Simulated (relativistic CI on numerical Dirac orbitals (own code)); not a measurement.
## Sensitivity of the levels of Fl XLIII to α and to the nuclear radius

These numbers are calculated, not measured: Dirac-Coulomb-Breit CI, separate exchange-only KLI orbitals for each configuration, derivatives by finite differences, unscaled Slater integrals, QED left out (own radial code, finite nucleus).

Configuration list (outside the closed core [Kr] 4d10 4f14 5s2): 5p⁶5d⁴, 5p⁶5d³5f, 5p⁵5d⁵, 5p⁶5d²5f², 5p⁶5d²6s². Levels of other configurations are missing.

With x = (α/α₀)² − 1 an excitation energy changes as ω = ω₀ + qx; K = 2q/ω₀ is the relative enhancement. Terms are leading LS components, so labels can repeat. The field-shift factor is F = δν/δ⟨r²⟩ for the transition from the lowest level.

Lowest level 5p⁶5d⁴ ³P0.

```csv
Level,ω₀ (cm⁻¹),q (cm⁻¹),K,F (GHz/fm²)
5p⁶5d⁴ ⁵D1,332277,366100,2.2,164
5p⁶5d⁴ ³F4,371561,365000,1.96,168
5p⁶5d⁴ ⁵D2,379380,369500,1.95,171
5p⁶5d⁴ ³F3,388281,368100,1.9,171
5p⁶5d⁴ ⁵D2,688868,728400,2.11,330
5p⁶5d⁴ ⁵D0,689606,731700,2.12,331
5p⁶5d⁴ ³H4,702729,732200,2.08,333
5p⁶5d⁴ ⁵D3,705915,732800,2.08,333
5p⁶5d⁴ ³H5,720437,730100,2.03,334
5p⁶5d⁴ ³D1,731115,733800,2.01,336
5p⁶5d⁴ ¹I6,732429,729900,1.99,335
5p⁶5d⁴ ³F3,739451,729200,1.97,336
5p⁶5d⁴ ³G4,745733,731700,1.96,337
5p⁶5d⁴ ³F2,747628,732100,1.96,338
5p⁶5d⁴ ³F2,780410,731800,1.88,343
5p⁶5d⁴ ³F4,797343,733300,1.84,344
5p⁶5d⁴ ¹D2,832733,737000,1.77,350
5p⁶5d⁴ ¹S0,879458,741800,1.69,358
5p⁶5d⁴ ⁵D4,1059834,1.097e+06,2.07,499
5p⁶5d⁴ ³F3,1061376,1.096e+06,2.07,499
5p⁶5d⁴ ³D1,1074384,1.096e+06,2.04,501
5p⁶5d⁴ ³G5,1085093,1.098e+06,2.02,502
5p⁶5d⁴ ³H6,1089213,1.097e+06,2.01,502
```

At this charge energies of transitions that change n are usually good to better than 1 %, and those within a shell (Δn = 0) to a few per cent.
